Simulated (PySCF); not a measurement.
# Correlation energy of Cd (cadmium, neutral)

[Kr] 4d9 5s2 5p1, one real determinant (an excited configuration). Calculation: PySCF 2.14, in x2c-TZVPPall; the spin-free X2C one-electron Hamiltonian (Gaussian nucleus). Frozen: [Ar] 3d10; 20 electrons correlated.

```json
{"level": "CCSD", "correlation energy (mhartree)": "-643.31"}
{"level": "(T)", "correlation energy (mhartree)": "-17.23"}
{"level": "CCSD(T)", "correlation energy (mhartree)": "-660.54"}
```

Diagnostics: T1 = 0.013, D1 = 0.0569, largest double amplitude 0.070.

The real determinant used has ⟨L²⟩ near 8 against 12 for a pure F term, so it mixes terms.

Cost of the coupled-cluster step: 64 s of wall time on 1 thread of Neoverse-V1 (shared host), for 20 correlated electrons.

Iterations:

```
CC2 = 0
CCSD nocc = (np.int64(11), np.int64(9)), nmo = (65, 65)
frozen orbitals [[0, 1, 2, 3, 4, 5, 6, 7, 8, 9, 10, 11, 12, 13], [0, 1, 2, 3, 4, 5, 6, 7, 8, 9, 10, 11, 12, 13]]
max_cycle = 100
direct = 0
conv_tol = 1e-08
conv_tol_normt = 1e-06
diis_space = 8
diis_start_cycle = 0
Init t2, MP2 energy = -0.66368821127797
Init E_corr(UCCSD) = -0.663688211287323
cycle = 1  E_corr(UCCSD) = -0.628106980101239  dE = 0.0355812312  norm(t1,t2) = 0.08992
cycle = 2  E_corr(UCCSD) = -0.643119991621225  dE = -0.0150130115  norm(t1,t2) = 0.0849772
cycle = 3  E_corr(UCCSD) = -0.643260604215164  dE = -0.000140612594  norm(t1,t2) = 0.211663
cycle = 4  E_corr(UCCSD) = -0.641400408070992  dE = 0.00186019614  norm(t1,t2) = 0.0298192
cycle = 5  E_corr(UCCSD) = -0.643185480432016  dE = -0.00178507236  norm(t1,t2) = 0.0113167
cycle = 6  E_corr(UCCSD) = -0.643338041869552  dE = -0.000152561438  norm(t1,t2) = 0.00633309
cycle = 7  E_corr(UCCSD) = -0.643225863791959  dE = 0.000112178078  norm(t1,t2) = 0.00614751
cycle = 8  E_corr(UCCSD) = -0.643284412683968  dE = -5.8548892e-05  norm(t1,t2) = 0.002186
cycle = 9  E_corr(UCCSD) = -0.643323845160398  dE = -3.94324764e-05  norm(t1,t2) = 0.0012896
cycle = 10  E_corr(UCCSD) = -0.643304679350065  dE = 1.91658103e-05  norm(t1,t2) = 0.000545056
cycle = 11  E_corr(UCCSD) = -0.643301226328916  dE = 3.45302115e-06  norm(t1,t2) = 0.000265929
cycle = 12  E_corr(UCCSD) = -0.643306970487379  dE = -5.74415846e-06  norm(t1,t2) = 7.01304e-05
cycle = 13  E_corr(UCCSD) = -0.643308328713139  dE = -1.35822576e-06  norm(t1,t2) = 3.58805e-05
cycle = 14  E_corr(UCCSD) = -0.643308138712653  dE = 1.90000486e-07  norm(t1,t2) = 1.40711e-05
cycle = 15  E_corr(UCCSD) = -0.643307834258583  dE = 3.0445407e-07  norm(t1,t2) = 5.31433e-06
cycle = 16  E_corr(UCCSD) = -0.643307876251684  dE = -4.19931019e-08  norm(t1,t2) = 1.7519e-06
cycle = 17  E_corr(UCCSD) = -0.643307916290075  dE = -4.00383907e-08  norm(t1,t2) = 9.27128e-07
cycle = 18  E_corr(UCCSD) = -0.643307901365047  dE = 1.49250277e-08  norm(t1,t2) = 4.64423e-07
cycle = 19  E_corr(UCCSD) = -0.643307912377327  dE = -1.10122794e-08  norm(t1,t2) = 2.90047e-07
cycle = 20  E_corr(UCCSD) = -0.643307910260353  dE = 2.11697337e-09  norm(t1,t2) = 2.44012e-07
UCCSD converged
E(UCCSD) = -5591.559087718989  E_corr = -0.6433079102603535
UCCSD(T) correction = -0.0172316276317152
```

The basis was made for the ground configuration and has no added diffuse functions, which can raise the energy of the promoted electron.

The reference is one real determinant that mixes LS terms of this configuration.

This basis was not built for core-valence correlation, so the inner-shell part is incomplete.
